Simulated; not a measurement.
Computed with an electronic-structure code on PBE0-D4/def2-TZVP structures; ΔE is electronic, products minus reactants. CCSD(T)/CBS is the MP2 limit (def2-TZVPP, def2-QZVPP) plus CCSD(T) − MP2 in def2-TZVPP, frozen cores. This one scheme is used for every species. DFT in def2-TZVPP. B3LYP here is the variant with VWN-RPA as its local correlation; programs differ in this. For Ga outer-core shells are correlated without core-valence functions, which leaves a few kJ/mol of doubt a bond. Scalar relativity is left out up to krypton. Each species was taken in one conformer, which may not be the lowest.

Reaction (cleavage of the Si–Ga bond): `[OH][GaH][SiH2]F` + `C#CO` → `C#CO[SiH2]F` + `[OH][GaH2]`

| level | ΔE (kJ/mol) | difference from CCSD(T)/CBS |
| --- | --- | --- |
| PBE-D4 | -74.7 | 24.8 |
| r2SCAN-D4 | -95.3 | 4.2 |
| B97M-V | -102.7 | -3.2 |
| r2SCANh-D4 | -96.8 | 2.7 |
| ωB97X-V | -97.7 | 1.8 |
| B2PLYP | -102.9 | -3.4 |
| PBE-QIDH | -98.5 | 1.0 |
| r2SCAN | -95.2 | 4.3 |
| B3LYP | -95.8 | 3.7 |
| r2SCANh | -96.7 | 2.8 |
| CAM-B3LYP | -104.1 | -4.6 |
| MP2/def2-SVP | -100.3 | -0.8 |
| HF/def2-TZVPP | -121.2 | -21.7 |
| CCSD(T)/def2-TZVPP | -101.8 | -2.3 |
| MP2/def2-QZVPP | -109.7 | -10.2 |
| CCSD/CBS(def2) | -101.7 | -2.2 |
| CCSD(T)/CBS | -99.5 | 0 |

Question: What do rigid-rotor, harmonic-oscillator terms from PBE0-D4/def2-TZVP frequencies (298.15 K, 1 bar) make of the CCSD(T)/CBS value? (Estimate.)

Answer: the program gave: ΔZPE = -5.9 kJ/mol, ΔH = -107.2 kJ/mol, ΔS = -6 J/(mol·K), ΔG = -105.6 kJ/mol. Modes under 50 cm⁻¹ make the entropy rough.

Largest T1 diagnostic among the species: 0.015.

In def2-TZVPP, CCSD(T) changes the Hartree–Fock value by +19.4 kJ/mol (the triples alone add +2.2 kJ/mol) and MP2 changes it by +11.1 kJ/mol. From BLYP to BHLYP (50 % exact exchange), in def2-TZVPP and without D4, ΔE moves by −19.1 kJ/mol.

CCSD(T)/CBS has its own doubt, a few kJ/mol and more with outer-core shells, so smaller differences from it don't rank the levels.

Wall-clock times of runs on species here (5 to 8 atoms): PBE-D4/def2-TZVPP single point (4 runs), 0.5 to 14 s each; CCSD(T)/def2-SVP single point (4 runs), 0.3 to 17 s each; r2SCANh-D4/def2-TZVPP single point (4 runs), 1 to 17 s each; PBE0-D4/def2-TZVP relaxation (4 runs), 3.5 s to 2.6 min each; MP2/def2-QZVPP single point (2 runs), 14 to 58 s each; PBE0-D4/def2-TZVP vibrational analysis (4 runs), 10 s to 4.3 min each. They ran on 2 to 4 threads of Arm Neoverse V2 or Intel Xeon at 2.5 GHz (where recorded). Some hosts were shared, and the program was a development build.
